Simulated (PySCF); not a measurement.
Problem. Give a PBE0-D3(BJ)/def2-SVP geometry of `C[N]=[W]([Cl])([Cl])=[N]C` (W(NMe)2Cl2). (Singlet state.)

Solution. 
```xyz
13
C2H6Cl2N2W angstrom
W     -1.1863    0.0323   -0.8918
N     -1.2235   -0.0313    0.8471
C     -0.7488   -0.0774    2.1820
H     -0.2521    0.8692    2.4556
H     -1.5844   -0.2371    2.8840
H     -0.0228   -0.8964    2.3226
N      0.4762    0.0328   -1.3986
C      1.8901    0.0263   -1.3137
H      2.3343   -0.1175   -2.3131
H      2.2618    0.9834   -0.9097
H      2.2495   -0.7855   -0.6585
Cl    -2.0452    2.0799   -1.5137
Cl    -2.1182   -1.9308   -1.6698
```

Any rigid rotation of these coordinates is as good. Atoms count from 1 in this order. W1 (tungsten bonded to 2 Cl and 2 N) is distorted tetrahedral (angles from 106.1° to 120.9°).

Bonds between heavy atoms (Å): W1–N2 1.740, W1–N7 1.738, W1–Cl12 2.306, W1–Cl13 2.308, N2–C3 1.418, N7–C8 1.417.

Computed, not measured: PBE0-D3(BJ)/def2-SVP geometry optimisation, gas phase, def2 core potentials past Kr (PySCF 2.14.0).

Point group: Cs (every atom within 0.08 Å of its image). Stationary, but not proved a minimum. Torsions: N7–W1–N2–C3 1°, N2–W1–N7–C8 -1°.

Time and hardware: the PBE0-D3(BJ)/def2-SVP geometry optimisation behind this (13 atoms in its input) needed 4.7 min of wall time on one thread of Arm Neoverse N1, with a peak memory of 0.6 GiB. The host was shared with other jobs, which can slow a run.
